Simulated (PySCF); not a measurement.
Species: CH9B6N.
Structure used (PBE0-D3(BJ)/def2-SVP), in Å, numbered top down from 1:
```
atom  x, y, z in Å
B1    -1.0013   -1.2549   -0.1185
B2    -1.2072    0.1839    0.8433
B3     0.8868    0.5640   -1.0357
B4     0.0074    1.3953    0.2965
B5     0.4337   -0.2966    0.4307
B6     0.2163   -1.0357   -1.2083
H7    -1.4672   -2.2496    0.3610
H8    -1.7931    0.2896    1.8814
H9     1.9317    0.9674   -1.4578
H10    0.4230    2.3138    0.9394
C11    1.4597   -0.7942    1.4744
N12    2.2292   -1.1741    2.2533
H13    0.9221   -1.8210   -1.7753
H14   -1.9362   -0.2939   -0.1741
H15   -1.3002    1.4450    0.2875
H16    0.1022    1.6972   -0.9734
H17    0.0647    0.0631   -1.9638
```

The closed-shell ground state was solved at several levels (PySCF, density fitting, gas phase, non-relativistic).

```tsv
level	basis functions	HOMO (eV)	LUMO (eV)	gap (eV)	dipole (D)
PBE0/pcSseg-1	181	-8.02	-1.79	6.23	6.43
B3LYP/pcSseg-1	181	-7.81	-1.92	5.89	6.36
B3LYP/pcJ-1	306	-7.81	-1.92	5.89	6.35
```

Estimate the row for CAM-B3LYP/def2-SVPD, a basis of 232 functions; the other rows only guide the guess.

HOMO -9.29 eV, LUMO -0.67 eV, gap 8.62 eV, dipole 6.62 D.

How far do the dipole and the HOMO energy spread over the levels?

The dipole runs from 6.35 to 6.62 D (mean 6.44 D) and the HOMO from -9.29 to -7.81 eV.

Wall-clock times with 17 atoms in the input: B3LYP/pcSseg-1 NMR shielding, 24 s; PBE0/pcSseg-1 NMR shielding, 38 s; B3LYP/pcJ-1 indirect spin-spin coupling, 98 s; TDDFT CAM-B3LYP/def2-SVPD, 2.2 min. They ran on one thread of Intel Xeon Platinum 8488C. Each time covers all that its run computed. The hosts were shared with other jobs, which can slow a run.
